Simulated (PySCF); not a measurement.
Radial density of Ds⁷⁴⁺ (darmstadtium, charge +74)

UHF, [Kr], closed-shell 1S. Calculation: PySCF 2.14, in an uncontracted even-tempered set (17 s from 14 bohr⁻², ratio 2.5; 14 p from 19 bohr⁻², ratio 2.5; 7 d from 33 bohr⁻², ratio 2.5; 4 f from 89 bohr⁻², ratio 2.7; 4 g from 130 bohr⁻², ratio 2.7); the spin-free X2C one-electron Hamiltonian (Gaussian nucleus).

```csv
r (bohr),4πr²ρ (e/bohr)
0.0144,148.9
0.0242,211.9
0.0407,200.7
0.0684,171.6
0.115,173.6
0.194,64.22
0.326,19.90
0.548,0.1049
```

Densities and radii are taken from the X2C orbitals without a picture-change correction, which distorts them close to the nucleus.

Spin-orbit coupling, which splits the p, d and f shells strongly at this Z, is absent.

Run time: the PySCF run behind this took 33 s on one thread of Arm Neoverse N1. The host was shared with other jobs. Work shared with other runs, such as the integrals, isn't counted.
